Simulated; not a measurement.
The same path of C₂H₇BFN (12 atoms, charge 0, multiplicity 1) was run twice with different band settings. Lost on the way: B1–H2, C5–H6. Made: B1–C5, H2–H6.

Computed with an electronic-structure code, UKS B3LYP-D4/6-31G*.

Relaxed end points:

```xyz
12
Properties=species:S:1:pos:R:3
B -1.136 -0.531 -0.943
H -0.945 -0.706 -2.111
N -0.121 -0.058 -0.108
C -0.302 0.166 1.318
C 1.209 0.250 -0.603
H 1.261 0.058 -1.676
F -2.355 -0.798 -0.437
H -0.118 1.218 1.577
H -1.322 -0.092 1.606
H 0.396 -0.450 1.903
H 1.462 1.306 -0.425
H 1.970 -0.364 -0.101
```

```xyz
12
Properties=species:S:1:pos:R:3
B -0.930 0.691 -1.015
H 0.383 -1.997 -0.936
N -0.360 0.345 0.158
C -0.175 -0.136 1.496
C 0.535 1.130 -0.772
H 0.779 -2.586 -1.156
F -2.040 0.622 -1.733
H 0.057 0.692 2.179
H -1.090 -0.628 1.841
H 0.650 -0.858 1.542
H 0.795 2.140 -0.434
H 1.396 0.584 -1.170
```

Common settings: climbing image yes; spring 5.0 eV/Å²; optimiser quadratic models (default); start path through a guess of the saddle point; force threshold 0.03 eV/Å; iteration limit 60; end points relaxed.

| run | movable images |
| --- | --- |
| 1 | 9 |
| 2 | 2 |

Question: What does each run give, and how far can it be trusted?

Answer: Run 1: converged after 29 iterations, highest image 3.676 eV above the first end. The profile has 2 maxima (images 2, 6) with wells between them (image 3): this band takes more than one step, which may be the mechanism or a detour left from its start path. Neighbouring images differ by up to 2.4 eV, so the band resolves the path poorly. A vibrational analysis at the climbing image gives one clearly imaginary mode, 745i cm⁻¹: a first-order saddle point.
Run 2: converged after 32 iterations, highest image 3.676 eV above the first end. Neighbouring images differ by up to 3.7 eV, so the band resolves the path poorly. Another band between the same ends (9 images) ends at a top of the same energy, where a vibrational analysis finds 1 clearly imaginary mode. So few images can step over the top or miss a turn of the path.
The orbitals stay closed-shell, which can raise the energy where a bond breaks towards radicals; this wasn't checked here.

Wall times: B3LYP-D4/6-31G* relaxation (2 runs, 12 atoms), 8.9 to 33 s each; B3LYP-D4/6-31G* vibrational analysis, 56 s; B3LYP-D4/6-31G* path search (2 runs, 12 atoms), 76 s to 4.6 min each. They ran on 2 threads of AMD EPYC 9R45 (Zen 5). Launch command: `dft run input.yaml --threads 2 --pin off --max-ram 3072MiB --backend cpu --events-out ev --progress --plain --runs-dir out`. Each time covers all that its run computed. The hosts were shared with other jobs. The program was a development build.
